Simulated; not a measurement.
**Molecular dynamics of AlBCl2H3N**

Input file:

```yaml
crystal:
  periodic: [false, false, false]
  atoms:
    - { symbol: "N", position_ang: [0.851496, -0.254277, 1.199933] }
    - { symbol: B, position_ang: [-0.491286, -0.637037, 0.406212] }
    - { symbol: Al, position_ang: [-0.937146, 0.221233, -1.295595] }
    - { symbol: Cl, position_ang: [-0.632898, -0.693278, -3.174846] }
    - { symbol: Cl, position_ang: [-2.344385, 1.785575, -1.477115] }
    - { symbol: H, position_ang: [0.959341, -0.79899, 2.103567] }
    - { symbol: H, position_ang: [0.927097, 0.763443, 1.504511] }
    - { symbol: H, position_ang: [1.759883, -0.443869, 0.677332] }
magnetization:
  spin_polarized: true
basis:
  gaussian: { orbitals: STO-3G }
hamiltonian:
  xc: r2scan
  dispersion: d4
md:
  timestep: 0.5
  n_steps: 68
  ensemble: nve
  temperature: 300.0
  initial_velocities: maxwell_boltzmann
  seed: 5895
```

Command:

```bash
$ dft run input.yaml --threads 1 --pin off --max-ram 2048MiB --backend cpu --events-out ev --progress --plain --runs-dir out
```

It starts at the highest image of a converged band. Of that band: The profile has 3 maxima (images 1, 4, 6) with wells between them (images 2, 5): this band takes more than one step, which may be the mechanism or a detour left from its start path. Neighbouring images differ by up to 5.7 eV, so the band resolves the path poorly. A vibrational analysis at the climbing image gives one clearly imaginary mode, 62i cm⁻¹: a first-order saddle point.

Output, in part (one step line in 3, the closing report, with atoms numbered from 0):

```
md step     0: t =     0.00 fs  T =   300.0 K  F+E_penalty+E_count = -33474.86987921 eV  E_kin = 0.232668 eV  conserved = -33474.63721121 eV  (80 SCF iters)
md step     3: t =     1.50 fs  T =   253.7 K  F+E_penalty+E_count = -33474.83345359 eV  E_kin = 0.196723 eV  conserved = -33474.63673076 eV  (30 SCF iters)
md step     6: t =     3.00 fs  T =   183.0 K  F+E_penalty+E_count = -33474.77824058 eV  E_kin = 0.141939 eV  conserved = -33474.63630155 eV  (30 SCF iters)
md step     9: t =     4.50 fs  T =   157.7 K  F+E_penalty+E_count = -33474.75880402 eV  E_kin = 0.122273 eV  conserved = -33474.63653114 eV  (30 SCF iters)
md step    12: t =     6.00 fs  T =   150.7 K  F+E_penalty+E_count = -33474.75345895 eV  E_kin = 0.116860 eV  conserved = -33474.63659870 eV  (29 SCF iters)
md step    15: t =     7.50 fs  T =   154.8 K  F+E_penalty+E_count = -33474.75648087 eV  E_kin = 0.120085 eV  conserved = -33474.63639559 eV  (30 SCF iters)
md step    18: t =     9.00 fs  T =   185.2 K  F+E_penalty+E_count = -33474.78061244 eV  E_kin = 0.143658 eV  conserved = -33474.63695448 eV  (31 SCF iters)
md step    21: t =    10.50 fs  T =   165.3 K  F+E_penalty+E_count = -33474.76512192 eV  E_kin = 0.128211 eV  conserved = -33474.63691103 eV  (30 SCF iters)
md step    24: t =    12.00 fs  T =    99.0 K  F+E_penalty+E_count = -33474.71310216 eV  E_kin = 0.076816 eV  conserved = -33474.63628577 eV  (29 SCF iters)
md step    27: t =    13.50 fs  T =    79.6 K  F+E_penalty+E_count = -33474.69799870 eV  E_kin = 0.061711 eV  conserved = -33474.63628777 eV  (30 SCF iters)
md step    30: t =    15.00 fs  T =   110.1 K  F+E_penalty+E_count = -33474.72210021 eV  E_kin = 0.085390 eV  conserved = -33474.63671057 eV  (31 SCF iters)
md step    33: t =    16.50 fs  T =   134.2 K  F+E_penalty+E_count = -33474.74059110 eV  E_kin = 0.104091 eV  conserved = -33474.63649984 eV  (30 SCF iters)
md step    36: t =    18.00 fs  T =   173.4 K  F+E_penalty+E_count = -33474.77110031 eV  E_kin = 0.134502 eV  conserved = -33474.63659867 eV  (29 SCF iters)
md step    39: t =    19.50 fs  T =   208.0 K  F+E_penalty+E_count = -33474.79836735 eV  E_kin = 0.161309 eV  conserved = -33474.63705864 eV  (35 SCF iters)
md step    42: t =    21.00 fs  T =   178.4 K  F+E_penalty+E_count = -33474.77496489 eV  E_kin = 0.138367 eV  conserved = -33474.63659758 eV  (30 SCF iters)
md step    45: t =    22.50 fs  T =   149.6 K  F+E_penalty+E_count = -33474.75228852 eV  E_kin = 0.116037 eV  conserved = -33474.63625184 eV  (30 SCF iters)
md step    48: t =    24.00 fs  T =   175.6 K  F+E_penalty+E_count = -33474.77280660 eV  E_kin = 0.136165 eV  conserved = -33474.63664138 eV  (31 SCF iters)
md step    51: t =    25.50 fs  T =   201.9 K  F+E_penalty+E_count = -33474.79341230 eV  E_kin = 0.156586 eV  conserved = -33474.63682655 eV  (31 SCF iters)
md step    54: t =    27.00 fs  T =   201.2 K  F+E_penalty+E_count = -33474.79260628 eV  E_kin = 0.156048 eV  conserved = -33474.63655855 eV  (27 SCF iters)
md step    57: t =    28.50 fs  T =   200.9 K  F+E_penalty+E_count = -33474.79268580 eV  E_kin = 0.155831 eV  conserved = -33474.63685529 eV  (30 SCF iters)
md step    60: t =    30.00 fs  T =   166.0 K  F+E_penalty+E_count = -33474.76550728 eV  E_kin = 0.128769 eV  conserved = -33474.63673840 eV  (31 SCF iters)
md step    63: t =    31.50 fs  T =   113.7 K  F+E_penalty+E_count = -33474.72447534 eV  E_kin = 0.088200 eV  conserved = -33474.63627503 eV  (27 SCF iters)
md step    66: t =    33.00 fs  T =   113.2 K  F+E_penalty+E_count = -33474.72416597 eV  E_kin = 0.087805 eV  conserved = -33474.63636137 eV  (29 SCF iters)
md step    68: t =    34.00 fs  T =   139.2 K  F+E_penalty+E_count = -33474.74462651 eV  E_kin = 0.107933 eV  conserved = -33474.63669361 eV  (68 SCF iters)
Total energy: -33474.74463296 eV, -1230.1741752644 hartree
Atom 0 at     0.813778    -0.172304     1.172070 Å, force    -0.062547     1.478758    -0.219634 eV/Å
Atom 1 at    -0.491952    -0.780892     0.414740 Å, force     0.011455     0.200922    -0.375248 eV/Å
Atom 2 at    -0.956048     0.205782    -1.268719 Å, force     0.489412    -1.072562    -0.405487 eV/Å
Atom 3 at    -0.641330    -0.684809    -3.197702 Å, force    -0.077498     0.251565     0.505305 eV/Å
Atom 4 at    -2.299339     1.782683    -1.462946 Å, force    -0.397793     0.501466     0.017166 eV/Å
Atom 5 at     0.900721    -0.528793     2.165074 Å, force     0.569161    -0.339919    -0.146158 eV/Å
Atom 6 at     0.722967     0.887674     1.322366 Å, force    -0.118803    -0.408400     0.066611 eV/Å
Atom 7 at     1.772215    -0.217210     0.679824 Å, force    -0.413387    -0.611831     0.557446 eV/Å
Dipole moment:     1.430945     0.096517     1.718602 e Å
```

The run went to its last step. The conserved energy stayed within 0.13 meV per atom of its start (net change 0.065 meV per atom), so the integration is sound. A run of 0.034 ps of so small a system gives no equilibrium averages. Limits of this set-up: minimal basis.

The step under study would form N1–H8 and break B2–H8. These pairs go: N1–H8 1.07 → 1.08 Å, B2–H8 2.28 → 2.35 Å. In the last frame they stand as after the step (other bonds may differ from the relaxed reactants and products). It ends as one piece, AlBCl2H3N. Pairs count as bonded within 1.25 times the sum of covalent radii (0.12 Å more for H–H).

Last frame:

```xyz
8
Properties=species:S:1:pos:R:3
N 0.814 -0.172 1.172
B -0.492 -0.781 0.415
Al -0.956 0.206 -1.269
Cl -0.641 -0.685 -3.198
Cl -2.299 1.783 -1.463
H 0.901 -0.529 2.165
H 0.723 0.888 1.322
H 1.772 -0.217 0.680
```

The run took 4.5 min on 1 thread of Intel(R) Xeon(R) Platinum 8375C CPU @ 2.90GHz (Ice Lake), with other jobs on the host, peak memory 0.19 GiB.
